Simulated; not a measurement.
Reactions of CH$_{6}$AlFSSi, SMILES `[CH3][Al]([F])[S][SiH3]`.

Computed with an electronic-structure code on PBE0-D4/def2-TZVP structures; ΔE is electronic, products minus reactants. CCSD(T)/CBS is the MP2 limit (def2-TZVPP, def2-QZVPP) plus CCSD(T) − MP2 in def2-TZVPP, frozen cores. This one scheme is used for every species. Functionals use def2-TZVPP. For Ge, Se outer-core shells are correlated without core-valence functions, which leaves a few kJ/mol of doubt a bond. Scalar relativity is left out up to krypton. One conformer a species, not always the lowest.

```tsv
reaction	CCSD(T)/CBS(def2) (kJ/mol)
`[CH3][Al]([F])[S][SiH3]` + `O=C([SiH3])S` → `O=C([SiH3])S[SiH3]` + `[CH3][Al]([F])[SH]`	-1
`[CH3][Al]([F])[S][SiH3]` + H₂S → `[CH3][Al]([F])[SH]` + `[SiH3]S`	7
`[CH3][Al]([F])[S][SiH3]` + `NC(N)S` → `NC(S)N[SiH3]` + `[CH3][Al]([F])[SH]`	12
`[CH3][Al]([F])[S][SiH3]` + `BOC` → `COB[SiH3]` + `[CH3][Al]([F])[SH]`	82
`[CH3][Al]([F])[S][SiH3]` + `C[NH][ZnH]` → `C[N](C)[ZnH]` + `[F][AlH][S][SiH3]`	80
`[CH3][Al]([F])[S][SiH3]` + `NC[SeH]` → `NC[Se][SiH3]` + `[CH3][Al]([F])[SH]`	-9
`[CH3][Al]([F])[S][SiH3]` + CH₃SH → `C[S][Al]([CH3])[F]` + `[SiH3]S`	?
`[CH3][Al]([F])[S][SiH3]` + `C[NH][GeH3]` → `C[N](C)[GeH3]` + `[F][AlH][S][SiH3]`	?
`[CH3][Al]([F])[S][SiH3]` + `NN` → `NN[SiH3]` + `[CH3][Al]([F])[SH]`	?
```

(1) Fill in the missing values. (An estimate is asked.)

Largest T1 diagnostic: 0.017, for `O=C([SiH3])S`.

Answers

(1) Computed: `[CH3][Al]([F])[S][SiH3]` + CH₃SH → `C[S][Al]([CH3])[F]` + `[SiH3]S`: +15.6 kJ/mol; `[CH3][Al]([F])[S][SiH3]` + `C[NH][GeH3]` → `C[N](C)[GeH3]` + `[F][AlH][S][SiH3]`: +75.6 kJ/mol; `[CH3][Al]([F])[S][SiH3]` + `NN` → `NN[SiH3]` + `[CH3][Al]([F])[SH]`: +22.3 kJ/mol.

Wall times of runs on species here (3 to 13 atoms): PBE0-D4/def2-TZVPP single point (21 runs), 0.25 to 4.6 s each; MP2/def2-QZVPP single point (16 runs), 5 to 38 s each; PBE0-D4/def2-TZVP relaxation (21 runs), 0.6 to 99 s each; PBE0-D4/def2-TZVP vibrational analysis (19 runs), 2.9 s to 4.2 min each. They ran on 2 to 4 threads of various AMD EPYC, Arm Neoverse and Intel Xeon processors (where recorded). Some hosts were shared, so the times are rough. The program was a development build.
